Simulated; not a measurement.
Values are calculated unless marked as measured or tabulated.
Question: Excited configurations of Th+: one electron is placed in a higher orbital outside [Rn] 5f1 6d1. The ground configuration is [Rn] 6d1 7s2. Code: a radial shooting solver on a logarithmic mesh with Libxc functionals. Model: Dirac Kohn-Sham, PBE, spin-unpolarised, spherical densities, finite nucleus; open shells fill j = l - 1/2 first; Fermi nuclear charge, rms radius 5.7848 fm. Excitation = E - E(ground); binding = E(ion) - E, where the ion is the core of charge +2; n* = 2/sqrt(2 binding) in atomic units, and the quantum defect is n - n*.

| outer orbital | excitation (eV) | binding (eV) | n* | quantum defect | eigenvalue (eV) | <r> (bohr) |
|---|---|---|---|---|---|---|
| 6f5/2 | 8.308 | 3.525 | 3.929 | 2.071 | -2.487 | 8.728 |
| 7s1/2 | 0.341 | 11.492 | 2.176 | 4.824 | -8.856 | 3.929 |
| 7p1/2 | 3.390 | 8.443 | 2.539 | 4.461 | -6.310 | 4.754 |
| 7d3/2 | 7.226 | 4.606 | 3.437 | 3.563 | -3.459 | 7.847 |

Estimate the row for 7f5/2.

Answer: excitation (eV) 9.446; binding (eV) 2.387; n* 4.775; quantum defect 2.225; eigenvalue (eV) -1.797; <r> (bohr) 14.89. The Delta-SCF ionisation energy is 11.832 eV (NIST Atomic Spectra Database: 12.1 eV, measured). Self-interaction in the functional shifts the binding energies and quantum defects, so they are the method's values and not measured ones. Spin polarisation and multiplet splitting are left out, so open shells lie too high by an amount that depends on their filling.

Beside tabulated values, note that spin-unpolarised runs miss the spin-polarisation part of the exchange energy of open shells.

Run times: 7 timed runs behind this took 0.26 to 0.31 s of wall time each (median 0.29 s), on one thread (processor not recorded).
